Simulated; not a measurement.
Species: the phosphorus ion P4+. Configuration: [Ne] 3s1. Calculated with a radial shooting solver on a logarithmic mesh with Libxc functionals: Dirac Kohn-Sham, AM05, spin-unpolarised, spherical densities, finite nucleus; Fermi nuclear charge, rms radius 3.1889 fm.

Normalised radial functions P(r) = r R(r) (large component), r in bohr:

| r | 2p1/2 | 3p1/2 |
|---|---|---|
| 0.0109 | 0.0126 | 0.0046 |
| 0.0155 | 0.0243 | 0.0088 |
| 0.02204 | 0.0462 | 0.0167 |
| 0.03158 | 0.0876 | 0.0316 |
| 0.04491 | 0.1597 | 0.0575 |
| 0.06386 | 0.2806 | 0.1008 |
| 0.09153 | 0.4738 | 0.1693 |
| 0.1301 | 0.7367 | 0.2602 |
| 0.1851 | 1.0426 | 0.3588 |
| 0.2652 | 1.3074 | 0.4213 |
| 0.3771 | 1.3829 | 0.3709 |
| 0.5363 | 1.1856 | 0.1449 |
| 0.7686 | 0.7635 | -0.2558 |
| 1.093 | 0.3431 | -0.6617 |
| 1.554 | 0.0939 | -0.8334 |
| 2.228 | 0.0120 | -0.6178 |
| 3.167 | 0.0006 | -0.2510 |
| 4.504 | 0.0000 | -0.0464 |

2p1/2: eigenvalue -181.17 eV, 0 radial nodes, <r> = 0.480 bohr, 90 % of the charge inside 0.801 bohr. 3p1/2 (empty): eigenvalue -47.565 eV, 1 radial node at r = 0.619 bohr, <r> = 1.73 bohr, 90 % of the charge inside 2.58 bohr.

Cost: the run behind this took 0.05 s (wall time) on one thread (processor not recorded).
